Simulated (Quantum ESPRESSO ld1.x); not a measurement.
Results of a calculation; reference values are marked as such.
Task: These are the eigenvalues of the occupied orbitals of an atom or ion with whole-number occupations (eV). Code: ld1.x of Quantum ESPRESSO 7.5. Model: scalar-relativistic Kohn-Sham, LDA (Slater exchange, VWN5 correlation), spin-polarised, spherical densities, point nucleus.

1s up: -137898
1s down: -137866
2s up: -34602.6
2s down: -34545.9
2p up: -30459.4

Which element is it, and in what charge state? The configuration may be excited. Open shells, if any, are filled with parallel spins first.

Result: Z = 95, americium, charge +90: Am90+ in [He] 2s2 2p1. The list shows which subshells hold electrons but not how many an open one holds; the 1s level, -5067.7 hartree, gives Z - s = 100.7 by -(Z - s)^2/2, which with screening and relativity narrows Z to a few neighbours, and the depths of the outer levels then fix element, charge and occupations together.

Timing: the run behind this took 0.77 s on one thread (processor not recorded).
